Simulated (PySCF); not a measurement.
Two-component Hartree-Fock for Rf⁹⁴⁺ (rutherfordium, charge +94)

Start: [Ne]. Calculated with PySCF 2.14 in an uncontracted even-tempered set (16 s from 25 bohr⁻², ratio 2.6; 14 p from 33 bohr⁻², ratio 2.6; 6 d from 33 bohr⁻², ratio 2.8; 3 f from 670 bohr⁻², ratio 2.8): generalised Hartree-Fock with the X2C-1e Hamiltonian and a Gaussian nucleus; spin-orbit coupling (SO) screened by Boettger's factors.

| spinor shell | electrons | ε, screened SO (eV) | weight of nominal j (screened SO) | rms radius, screened SO (bohr) |
| --- | --- | --- | --- | --- |
| 1s1/2 | 2 | -168647.2 | 1.000 | 0.0124 |
| 2s1/2 | 2 | -41346.2 | 1.000 | 0.0501 |
| 2p1/2 | 2 | -40505.2 | 1.000 | 0.0413 |
| 2p3/2 | 4 | -33124.0 | 1.000 | 0.0520 |

```csv
quantity,screened SO
E (hartree),-24382.71582
M_J,0
⟨J²⟩,0.000
⟨L²⟩,0.181
⟨S²⟩,0.181
```

Breit and QED terms are absent; they matter most for the inner s and p1/2 levels.

Densities and radii are taken from the X2C orbitals without a picture-change correction, which distorts them close to the nucleus.
